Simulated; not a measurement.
Rn4+, configuration [Hg] 6p2 (the NIST ground configuration).

Calculated with a radial shooting solver on a logarithmic mesh with Libxc functionals: scalar-relativistic Kohn-Sham, SCAN, spin-polarised, spherical densities, finite nucleus; open shells are filled with parallel spins first (spin-orbit coupling, left out, can overturn this in heavy ions); meta-GGA in the generalised Kohn-Sham scheme; Fermi nuclear charge, rms radius 5.6915 fm.

Energy parts (eV):
total: -640754.55
kinetic: 734289.35
electron-nucleus: -1603577.12
Hartree: 239954.05
exchange-correlation: -11420.82

Orbitals (lengths in bohr, moments of r in powers of bohr; r(max) is where P^2 peaks; r(90%) holds 90 % of the orbital's charge):
orbital,occ.,eigenvalue (eV),<r>,r(90%),r(max)
1s up,1,-98709.21,0.01504,0.0277,0.009125
1s down,1,-98709.15,0.01504,0.0277,0.009125
2s up,1,-18044.01,0.06323,0.0985,0.05338
2s down,1,-18043.98,0.06323,0.0985,0.05338
2p up,3,-15307.94,0.05799,0.0947,0.04490
2p down,3,-15307.88,0.05799,0.0947,0.04490
3s up,1,-4473.155,0.1630,0.239,0.1506
3s down,1,-4473.111,0.1630,0.239,0.1506
3p up,3,-3695.650,0.1659,0.248,0.1517
3p down,3,-3695.599,0.1659,0.248,0.1517
3d up,5,-2947.711,0.1507,0.233,0.1240
3d down,5,-2947.653,0.1507,0.233,0.1240
4s up,1,-1107.322,0.3564,0.510,0.3375
4s down,1,-1107.263,0.3565,0.510,0.3375
4p up,3,-851.6586,0.3812,0.551,0.3574
4p down,3,-851.6077,0.3812,0.551,0.3574
4d up,5,-569.2905,0.3986,0.591,0.3620
4d down,5,-569.2147,0.3986,0.591,0.3621
4f up,7,-262.7505,0.4071,0.639,0.3212
4f down,7,-262.6376,0.4071,0.638,0.3212
5s up,1,-248.5094,0.7697,1.09,0.7200
5s down,1,-248.4976,0.7707,1.09,0.7201
5p down,3,-174.0307,0.8694,1.24,0.8016
5p up,3,-173.9411,0.8691,1.24,0.8006
5d up,5,-90.3857,1.067,1.57,0.9295
5d down,5,-90.1493,1.061,1.56,0.9298
6s up,1,-63.3531,1.764,2.50,1.612
6s down,1,-61.1851,1.738,2.45,1.599
6p up,2,-46.0756,2.077,2.94,1.912

The highest occupied level is 6p up at -46.076 eV. For comparison, the ionisation energy in NIST's Atomic Spectra Database is 53 eV (theoretical). In exact Kohn-Sham theory the highest level is minus the ionisation energy, but local and semilocal functionals leave it too shallow, through self-interaction and a potential that decays too fast; potentials with the right tail come closer.

Empty levels of this run are not shown, since the potential may be unsettled where no density lies.

Timing: the run behind this took 0.4 s on one thread (processor not recorded).
